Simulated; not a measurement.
Values are calculated unless marked as measured or tabulated.
Species: Hs I. Configuration: [Rn] 5f14 6d7 7s1 (not the ground configuration). Level of theory: scalar-relativistic Kohn-Sham, BP86, spin-polarised, spherical densities, finite nucleus; open shells are filled with parallel spins first (spin-orbit coupling, left out, can overturn this in heavy ions); Fermi nuclear charge, rms radius 5.97 fm (estimated from 0.836 A^(1/3) + 0.57 fm) (a radial shooting solver on a logarithmic mesh with Libxc functionals).

Normalised radial functions P(r) = r R(r), r in bohr:

r,6d up
0.002439,0.0002
0.003413,0.0005
0.004738,0.0010
0.00663,0.0024
0.009203,0.0055
0.01288,0.0122
0.01788,0.0257
0.02502,0.0512
0.03473,0.0913
0.0486,0.1418
0.06746,0.1715
0.0944,0.1248
0.131,-0.0297
0.1834,-0.2073
0.2546,-0.1842
0.3562,0.1127
0.4945,0.3460
0.692,0.1453
0.9606,-0.3439
1.344,-0.7047
1.866,-0.7298
2.611,-0.5326
3.625,-0.2962
5.072,-0.1181
7.041,-0.0324
9.853,-0.0053
13.68,-0.0005

6d up: eigenvalue -5.245 eV, 3 radial nodes at r = 0.124, 0.320, 0.768 bohr, <r> = 2.13 bohr, 90 % of the charge inside 3.33 bohr.

The run behind this took 0.38 s of wall time on one thread of Arm Neoverse V2. The host was shared with other jobs.
